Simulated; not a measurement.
**Cost against result**

Saddle point of CH5InO2, singlet (CH₅InO₂ ([CH3][In]([OH])[OH]) → CH₃InO ([CH3][In][O]) + H₂O (still joined by a long In–O bond); bonds formed: O2–H4; bonds broken: O3–H4; bonds weakened to dative contacts: In1–O2), PBE0-D4/def2-TZVP structure:

In1  (-0.509, -0.488, -0.268)
O2  (1.352, -1.251, 0.886)
O3  (-0.631, -2.338, 0.048)
H4  (0.602, -2.039, 0.682)
C5  (-0.579, 1.557, -0.736)
H6  (1.522, -1.172, 1.828)
H7  (-1.261, 1.731, -1.568)
H8  (0.424, 1.883, -1.007)
H9  (-0.919, 2.115, 0.136)
(Å)

Barriers are electronic and count from the start structure reached by relaxing down the imaginary mode.

Basis: as named in each row; cores frozen in the correlated methods. Filled d shells of the heavier atoms are correlated. Core potentials replace the inner electrons of the atoms past krypton. The def2 sets are not built for correlating such inner shells, so the correlated values are less sure here. B3LYP uses VWN-RPA correlation. Extrapolation: Hartree–Fock as exp(−7.88 √X), correlation as X^−2.97.

Times are rough, for one single point on 4 threads of a shared host (Intel Xeon Platinum 8488C).

The estimate by CCSD(T) at an estimated basis limit (MP2 extrapolated from triple and quadruple zeta, plus CCSD(T) − MP2 in triple zeta) is 38.65 kcal/mol.

| method | basis | time (s) | barrier (kcal/mol) | method less estimate |
| --- | --- | --- | --- | --- |
| SPW92 | def2-SVP | under 1 | 23.89 | -14.76 |
| PBE-D4 | def2-SVP | under 1 | 27.86 | -10.79 |
| PBE0-D4 | def2-SVP | under 1 | 34.90 | -3.75 |
| SPW92 | def2-TZVPP | under 1 | 26.44 | -12.21 |
| PBE-D4 | def2-TZVPP | 1 | 30.35 | -8.29 |
| BLYP-D4 | def2-TZVPP | 1 | 31.54 | -7.11 |
| B3LYP-D4 | def2-TZVPP | 1 | 36.56 | -2.09 |
| PBE0-D4 | def2-TZVPP | 2 | 36.77 | -1.87 |
| BHLYP-D4 | def2-TZVPP | 2 | 43.82 | 5.17 |
| r2SCAN-D4 | def2-TZVPP | 2 | 34.25 | -4.39 |
| CAM-B3LYP-D4 | def2-TZVPP | 2 | 38.98 | 0.33 |
| wB97M-V | def2-SVP | 2 | 37.92 | -0.72 |
| r2SCAN0-D4 | def2-TZVPP | 2 | 39.00 | 0.35 |
| B2PLYP | def2-TZVPP | 3 | 36.02 | -2.63 |
| PBE-QIDH | def2-TZVPP | 3 | 38.81 | 0.16 |
| CCSD(T) | def2-SVP | 4 | 38.89 | 0.24 |
| RPA on PBE | def2-TZVPP | 4 | 36.25 | -2.39 |
| B97M-V | def2-TZVPP | 4 | 37.20 | -1.45 |
| wB97X-V | def2-TZVPP | 4 | 40.53 | 1.88 |
| wB97M-V | def2-TZVPP | 4 | 39.91 | 1.27 |
| MP2 | def2-QZVPP | 11 | 35.66 | -2.99 |
| CCSD(T) | def2-TZVPP | 61 | 38.20 | -0.45 |

All methods are single points on the PBE0-D4 structures.

T1 diagnostic: at most 0.024.

Labels in which every atom is bracketed show which atoms are joined, not bond orders.
